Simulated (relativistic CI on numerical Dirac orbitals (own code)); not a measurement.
## Hyperfine structure of Ac43+, mass number 227

Computed by Dirac-Coulomb-Breit CI, separate exchange-only KLI orbitals for each configuration, model QED, unscaled Slater integrals (own radial code, finite nucleus).

Configurations in the expansion (outside the closed core [Ar] 3d10): 4s2 4p6 4d10, 4s2 4p6 4d9 4f, 4s2 4p5 4d10 4f, 4s 4p6 4d10 4f, 4s2 4p6 4d9 5s, 4s2 4p6 4d9 5p, 4s2 4p6 4d9 5d, 4s2 4p5 4d10 5s, 4p6 4d10 4f2, 4p6 4d9 4f3, 4p5 4d10 4f3, 4p6 4d9 4f2 5s, 4p6 4d9 4f2 5p, 4p6 4d9 4f2 5d. Double excitations out of closed p, d and f shells are left out; levels of such configurations are missing from the list, as are those of other unlisted configurations, and high levels can miss mixing partners. These lack a partner that the ground configuration has and come out too high: 4s2 4p5 4d10 5s.

Nuclear spin I = 3/2, μ = 1.1 μN, Q = 1.74 b (tables of Stone and Pyykkö). The electronic factors are computed for point nuclear moments, without core polarisation or the Bohr-Weisskopf and QED corrections.

```csv
Level,E (cm⁻¹),A (MHz),B (MHz)
4s2 4p6 4d9 4f 3P°_1,2159901,8599,13200
4s2 4p6 4d9 4f 3H°_5,2202528,11660,-55300
4s2 4p6 4d9 4f 3D°_2,2209294,10670,15300
4s2 4p6 4d9 4f 3F°_3,2239475,11340,1670
4s2 4p6 4d9 4f 3H°_6,2283834,8857,-53700
4s2 4p6 4d9 4f 1D°_2,2295012,3568,35100
4s2 4p6 4d9 4f 3F°_4,2337344,7936,26000
4s2 4p6 4d9 4f 3G°_5,2356208,8568,-11900
```

Levels with J = 0, under 50 % of one LS term, or S terms without an open s electron are left out. Small factors come from cancelling terms and can be off by tens of per cent or more.

At this charge energies of transitions that change n are usually good to better than 1 %, and those within a shell (Δn = 0) to a few per cent.

(1) Give the hyperfine levels of 4s2 4p6 4d9 4f 3P°_1 relative to its centre of gravity.

Answers

(1) With K = F(F + 1) − I(I + 1) − J(J + 1), E = AK/2 + B[¾K(K + 1) − I(I + 1)J(J + 1)]/[2I(2I − 1)J(2J − 1)]: F = 1/2: -5028, F = 3/2: -21770, F = 5/2: 16190 MHz.

LS names give the leading component of a level, which can be under half, so a name can repeat, a term be missing and a line seem to break the LS rules.

The calculation behind this took 3.1 s (wall time) on one thread of Arm Neoverse N1. The host was shared with other jobs, which can slow a run.
